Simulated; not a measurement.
Compare A (`BCC(C)=S`) with its isomer B (`CB(C)C=S`).

Isolated molecules relaxed with PBE0-D4/def2-TZVP; ΔE leaves out vibrations. CCSD(T)/CBS is the MP2 limit (def2-TZVPP, def2-QZVPP) plus CCSD(T) − MP2 in def2-TZVPP, frozen cores. Functionals use def2-TZVPP. B3LYP here is the variant with VWN-RPA as its local correlation; programs differ in this. One conformer a species, not always the lowest.

A:

Z-matrix (Å, degrees):
```
C
C 1 1.488
B 1 1.562 2 115.0
H 1 1.093 2 111.7 3 -127.4
H 1 1.107 2 110.6 3 114.2
S 2 1.622 1 121.8 3 103.0
C 2 1.492 1 115.6 3 -75.5
H 3 1.195 1 118.8 2 -165.0
H 3 1.196 1 121.6 2 17.6
H 7 1.095 2 110.2 1 50.6
H 7 1.087 2 111.7 1 173.0
H 7 1.096 2 109.3 1 -66.0
```

B:

Z-matrix (Å, degrees):
```
C
B 1 1.567
H 1 1.099 2 105.8
H 1 1.092 2 114.6 3 -116.6
H 1 1.092 2 113.0 3 116.5
C 2 1.564 1 122.0 3 -94.0
C 2 1.552 1 118.1 3 84.5
H 6 1.091 2 113.9 1 151.8
H 6 1.100 2 106.6 1 -90.8
H 6 1.093 2 113.0 1 25.7
S 7 1.620 2 114.7 1 -91.5
H 7 1.094 2 125.1 1 86.1
```

Task: Which isomer does CCSD(T)/CBS put lower? Give the gap. (Best estimate.)

Result: The calculation gave: B, by 70.0 kJ/mol.

Task: Give E(B) − E(A) in kJ/mol with B3LYP, B2PLYP, r2SCAN-D4, ωB97M-V, PBE0-D4, HF/def2-TZVPP, B3LYP-D4. (An estimate is asked.)

Result: The calculation gave: B3LYP -73.9, B2PLYP -71.4, r2SCAN-D4 -75.0, ωB97M-V -70.3, PBE0-D4 -71.2, HF/def2-TZVPP -60.2, B3LYP-D4 -72.1. None reverses the order clearly.

Largest T1 diagnostic: 0.016.

From PBE to PBE0 (25 % exact exchange), in def2-TZVPP and without D4, E(B) − E(A) moves by +4.4 kJ/mol. In def2-TZVPP, CCSD(T) changes the Hartree–Fock value by −10.4 kJ/mol (the triples alone add −0.7 kJ/mol) and MP2 changes it by −7.0 kJ/mol.

Wall-clock times of runs on species here (12 atoms): PBE0-D4/def2-TZVPP single point (2 runs), 3.1 to 3.5 s each; r2SCAN-D4/def2-TZVPP single point (2 runs), 4.9 to 6 s each; B3LYP-D4/def2-TZVPP single point (2 runs), 4.9 to 6 s each; MP2/def2-QZVPP single point (2 runs), 29 to 35 s each; PBE0-D4/def2-TZVP relaxation (2 runs), 52 s to 3.9 min each; CCSD(T)/def2-TZVPP single point (2 runs), 2.8 to 3.1 min each. They ran on 4 threads of Arm Neoverse V1. The hosts were shared, so the times are rough. The program was a development build.
